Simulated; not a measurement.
H$_{6}$OSiSn, SMILES `[SiH3][O][SnH3]`. Total charge 0; spin multiplicity 1. Sn: def2 effective core potential.

```xyz
9

Si   -0.776   -0.347   -1.396
O    -0.692    0.079    0.172
Sn    0.727    0.376    1.495
H    -0.056    0.629   -2.265
H    -2.202   -0.394   -1.809
H    -0.163   -1.688   -1.629
H    -0.119    0.811    2.902
H     1.710    1.629    0.886
H     1.572   -1.096    1.645
```

Task: List the harmonic frequencies (cm⁻¹, unscaled) at PBE0-D4/def2-TZVP. (Best estimate.)

Result: the program gave: 15, 30, 98, 453, 508, 518, 698, 701, 703, 726, 733, 951, 959, 990, 1017, 1958, 1961, 1983, 2187, 2194, 2225.

Task: Is this a minimum?

Result: Yes, all 21 modes are real.

Task: Give the ideal-gas thermochemistry at 298.15 K and 1 bar (rigid rotor, harmonic oscillator; point group Cs, symmetry number 1).

Result: Zero-point energy 129.3 kJ/mol; H(298) − E = 149.5 kJ/mol; entropy 366.8 J/(mol·K), of which translation 172.8, rotation 108.8, vibration 85.2; G(298) − E = 40.1 kJ/mol. Modes under 100 cm⁻¹ are hindered rotations or soft bends, so the harmonic entropy is rough.

Task: And at 400, 500, 600, 800 and 1000 K?

Result: 
```
T (K)  H − E (kJ/mol)  S (J/mol/K)  G − E (kJ/mol)
  400           160.4        398.3             1.1
  500           172.8        426.0           -40.1
  600           186.6        451.0           -84.0
  800           217.1        494.8          -178.7
 1000           250.7        532.2          -281.5
```

Task: Rotational constants (cm⁻¹)?

Result: 0.865, 0.05358, 0.05265.

Wall-clock times of runs on this molecule (9 atoms): PBE0-D4/def2-TZVP relaxation, 27 s; PBE0-D4/def2-TZVP vibrational analysis, 1.7 min. They ran on 2 threads (processor not recorded). The program was a development build.
